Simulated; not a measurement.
Consider the redistribution: `[F][AlH][SbH2]` + `C[N](C)[GeH3]` → `C[N](C)[AlH][F]` + `[GeH3][SbH2]`.

Isolated molecules relaxed with PBE0-D4/def2-TZVP; ΔE leaves out vibrations. CCSD(T)/CBS adds triple-zeta CCSD(T) − MP2 to the extrapolated MP2 energy (def2 sets, frozen cores). DFT in def2-TZVPP. B3LYP here is the variant with VWN-RPA as its local correlation; programs differ in this. HSE06 is defined as in plane-wave codes. def2 core potentials past Kr. For Ge, Sb outer-core shells are correlated without core-valence functions, which leaves a few kJ/mol of doubt a bond. Scalar relativity is left out up to krypton. One conformer a species, not always the lowest.

| level | ΔE (kJ/mol) | difference from CCSD(T)/CBS |
| --- | --- | --- |
| LDA (SPW92) | -87.0 | -4.7 |
| revPBE-D4 | -82.1 | 0.2 |
| B3LYP-D4 | -91.7 | -9.4 |
| r2SCAN0-D4 | -89.2 | -6.9 |
| HSE06-D4 | -84.7 | -2.4 |
| PBE-QIDH | -83.0 | -0.7 |
| r2SCAN0 | -89.5 | -7.2 |
| BHLYP | -91.2 | -8.9 |
| HF/def2-QZVPP | -85.4 | -3.1 |
| MP2/def2-QZVPP | -82.8 | -0.5 |
| CCSD(T)/CBS | -82.3 | 0 |

Largest T1 diagnostic among the species: 0.014.

At CCSD(T), def2-SVP lies −3.7 kJ/mol from the extrapolated value and def2-TZVPP −0.7 kJ/mol. Leaving LDA and LC-ωPBE aside and taking each functional with its dispersion term where it has one, the values, not all of them listed here, spread over 10.1 kJ/mol, from BLYP-D4 to revPBE-D4.

CCSD(T)/CBS has its own doubt, a few kJ/mol and more with outer-core shells, so smaller differences from it don't rank the levels.

Wall times of runs on species here (6 to 13 atoms): revPBE-D4/def2-TZVPP single point (4 runs), 1.7 to 2.9 s each; PBE0-D4/def2-TZVPP single point (4 runs), 2.3 to 3.8 s each; r2SCAN0-D4/def2-TZVPP single point (4 runs), 4.2 to 6 s each; PBE0-D4/def2-TZVP vibrational analysis (4 runs), 70 s to 3.4 min each. They ran on 2 to 4 threads of various Arm Neoverse and Intel Xeon processors. The hosts were shared, so the times are rough. The program was a development build.
